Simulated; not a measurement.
`OB(O)c1cccs1` + `[CH3][Al]([CH3])[OH]` → `[CH3][Al]([CH3])[O]B(O)O` + `c1ccsc1`  (ligand exchange at a B–C bond)

Isolated molecules relaxed with PBE0-D4/def2-TZVP; ΔE leaves out vibrations. CCSD(T)/CBS adds triple-zeta CCSD(T) − MP2 to the extrapolated MP2 energy (def2 sets, frozen cores). DFT in def2-TZVPP. B3LYP here is the variant with VWN-RPA as its local correlation; programs differ in this. Each species was taken in one conformer, which may not be the lowest.

`OB(O)c1cccs1`:

Z-matrix (Å, degrees):
```
B
O 1 1.361
C 1 1.550 2 118.7
O 1 1.368 2 118.2 3 -180.0
H 2 0.961 1 112.2 3 -180.0
C 3 1.376 1 129.2 2 -179.9
S 3 1.714 1 121.2 2 0.1
H 4 0.958 1 114.0 2 -180.0
C 6 1.410 3 113.9 1 180.0
H 6 1.084 3 123.4 1 0.0
C 7 1.697 3 93.1 1 180.0
H 9 1.082 6 124.5 3 -180.0
H 11 1.080 7 120.6 3 -180.0
```

`[CH3][Al]([CH3])[OH]`:

```xyz
11

C     0.920    0.348   -1.568
Al   -0.156    0.383    0.052
C    -0.411   -1.156    1.229
O    -0.914    1.867    0.409
H     0.630   -0.478   -2.225
H     1.980    0.198   -1.333
H     0.833    1.278   -2.134
H    -1.300   -1.724    0.931
H    -0.555   -0.869    2.274
H     0.434   -1.848    1.183
H    -1.461    2.000    1.181
```

`[CH3][Al]([CH3])[O]B(O)O`:

Z-matrix (Å, degrees):
```
C
Al 1 1.944
H 1 1.094 2 110.6
H 1 1.093 2 112.8 3 121.7
H 1 1.096 2 110.7 3 -118.3
C 2 1.945 1 126.4 3 -142.2
O 2 1.712 1 118.1 3 41.3
H 6 1.094 2 111.1 1 -129.6
H 6 1.095 2 110.6 1 112.5
H 6 1.093 2 112.8 1 -7.9
B 7 1.351 2 137.9 1 -41.7
O 11 1.374 7 122.3 2 164.3
O 11 1.374 7 119.8 2 -16.3
H 12 0.959 11 111.4 7 0.1
H 13 0.960 11 111.8 7 -179.6
```

`c1ccsc1`:

```xyz
9

C    -0.169    0.179   -0.963
C    -0.088   -0.979   -0.151
C     0.174   -0.682    1.154
S     0.321    0.999    1.393
C     0.034    1.327   -0.255
H    -0.368    0.162   -2.027
H    -0.218   -1.988   -0.518
H     0.287   -1.363    1.984
H     0.029    2.344   -0.616
```

```tsv
level	ΔE (kcal/mol)	difference from CCSD(T)/CBS
r2SCAN-D4	-23.5	0.2
B3LYP-D4	-23.8	-0.1
ωB97X-V	-24.3	-0.6
PBE	-21.7	2.0
r2SCAN	-23.7	0.0
HF/def2-TZVPP	-30.0	-6.3
MP2/def2-TZVPP	-22.6	1.1
MP2/def2-QZVPP	-22.5	1.2
SCS-MP2/def2-QZVPP	-23.8	-0.1
MP2/CBS(def2)	-22.3	1.4
CCSD(T)/CBS	-23.7	0
```

Largest T1 diagnostic among the species: 0.013.

The D4 term adds +1.0 kcal/mol with B3LYP and +0.6 kcal/mol with PBE0; it sums over pairs of atoms, weighted by their polarisabilities, and B3LYP, whose exchange is more repulsive, gets the larger term. In def2-TZVPP, CCSD(T) changes the Hartree–Fock value by +6.0 kcal/mol (the triples alone add +1.2 kcal/mol) and MP2 changes it by +7.4 kcal/mol. From PBE to PBE0 (25 % exact exchange), in def2-TZVPP and without D4, ΔE moves by −1.8 kcal/mol.

CCSD(T)/CBS has its own doubt, a few kJ/mol and more with outer-core shells, so smaller differences from it don't rank the levels.

Wall times of runs on species here (9 to 15 atoms): PBE0-D4/def2-TZVPP single point (4 runs), 2.1 to 6.5 s each on 2 to 4 threads, plus one NVIDIA H100 GPU for 2 of the runs; B3LYP-D4/def2-TZVPP single point (4 runs), 2.4 to 10 s each on 2 to 4 threads, plus one NVIDIA H100 GPU for 2 of the runs; wB97X-V/def2-TZVPP single point (4 runs), 2.7 to 18 s each on 2 to 4 threads, plus one NVIDIA H100 GPU for 2 of the runs; MP2/def2-QZVPP single point (4 runs), 4 to 44 s each on 2 to 4 threads, plus one NVIDIA H100 GPU for 2 of the runs; PBE0-D4/def2-TZVP relaxation (4 runs), 11 s to 1.9 min each on 2 to 4 threads, plus one NVIDIA H100 GPU for 2 of the runs; PBE0-D4/def2-TZVP vibrational analysis (2 runs), 1.9 to 4.7 min each on 2 to 4 threads. They ran on AMD EPYC 7R13 or AMD EPYC 7R43 (where recorded). Some hosts and some GPUs were shared, and the program was a development build.
